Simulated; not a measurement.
# Worked example: MgBr2 + C2H3F2 → MgBr + C2H3BrF2

Species: MgBr2 `[Br][Mg][Br]`, singlet; C2H3F2 `[CH2]C(F)F`, doublet; MgBr, doublet; C2H3BrF2 (2-bromo-1,1-difluoroethane) `FC(F)CBr`, singlet. A radical takes Br: the energy is the difference in strength between the Mg–Br bond broken and the C–Br bond made.

Shapes, held fixed at every level: PBE0-D4/def2-TZVP. Flexible molecules stand in one conformer, not always the lowest. Programs: an electronic-structure code. Electronic energies: no zero-point or thermal term.

At CCSD(T)/def2-TZVPP; 1 Eh = 2625.50 kJ/mol:

| species | energy (Eh) |
| --- | --- |
| MgBr2 | -5345.384861 |
| C2H3F2 | -277.283406 |
| MgBr | -2772.569151 |
| C2H3BrF2 | -2850.062297 |

Question: Work out ΔE of the reaction at this level.

Answer: 
1. Products less reactants: (-2772.569151) + (-2850.062297) − [(-5345.384861) + (-277.283406)] = 0.036819 Eh = +96.7 kJ/mol.

Other levels give +86.4 (MP2/def2-TZVPP) to +145.9 kJ/mol (HF/def2-TZVPP). No measured value is set beside it here. Open shells run unrestricted unless RO is named. Relativity is left out for Br unless named. Correlated rows may include outer-core shells of Br, Mg, which these sets cover unevenly.

Time and hardware: 27 timed runs behind this (inputs of 2 to 8 atoms) needed 1.3 s to 2.7 min of wall time each (median 4.7 s), on 2 to 4 threads of various AMD EPYC and Arm Neoverse processors (where recorded), plus one NVIDIA H100 GPU for one of the runs. Some hosts and some GPUs were shared, and the program was a development build.
